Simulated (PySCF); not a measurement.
BrSi, charge +1, multiplicity 1. Atoms are numbered in the order given.

```xyz
2

Si     0.0000     0.0000    -1.5160
Br     0.0000     0.0000     0.6064
```
Charge +1, spin multiplicity 1.

Geometry: B3LYP-D3(BJ)/def2-TZVP. The spin state was assumed, not searched.

These are PBE0/def2-TZVPD run with PySCF values and carry that method's errors.

Mulliken values depend strongly on the basis, most of all with diffuse functions as here. ESP charges are fitted to the potential on shells at 1.4 to 2.0 van der Waals radii. Atomic charges (e):

```
atom  meta-Löwdin  IAO  ESP fit  Mulliken
----  -----------  ---  -------  --------
Si1          0.85    …     0.73      0.83
Br2          0.15    …     0.27      0.17
```

**Question.** Complete the blanks. (Estimate from the structure and the level; the computed values follow.)

**Answer.** 
- Si1, IAO: 0.88
- Br2, IAO: 0.12
